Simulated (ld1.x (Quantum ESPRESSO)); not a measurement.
## francium: PAW pseudisation with PBE, scalar-relativistic reference atom.

- Element: Fr (Z = 87)
- Generator: ld1.x (Quantum ESPRESSO) 7.5
- Type: PAW
- Functional: PBE
- Relativity: scalar-relativistic
- Frozen core: [Rn]
- Valence charge: 1
- Reference configuration: 7s1 7p0
- Partial waves: 7s (bound): rcut 2.95, rcutus 3.70 bohr; 7s channel at 4.55 Ry: rcut 2.95, rcutus 3.70 bohr; 7p (bound, empty): rcut 3.45, rcutus 4.25 bohr; 7p channel at 1.65 Ry: rcut 3.45, rcutus 4.25 bohr; 6d channel at -0.1 Ry: rcut 3.25, rcutus 4.45 bohr; 6d channel at 0.45 Ry: rcut 3.25, rcutus 4.45 bohr
- Local potential: all-electron potential smoothed inside 2.90 bohr (lloc = -1)
- Core correction: Bessel-smoothed model core inside 3.85 bohr
- Augmentation charge: PSQ, radius 2.70 bohr

Does the generator finish with these settings?

No. ld1.x (Quantum ESPRESSO) 7.5 stopped with "run_pseudo: Errors in PS-KS equation": the pseudo-atom solver did not find the valence states with the expected number of nodes, which is the usual sign of a ghost state. Before that it printed "Warning: n=1, l=0 expected 0 nodes, found 1".

The calculation behind this lasted 0.59 s of wall time on one thread (processor not recorded).
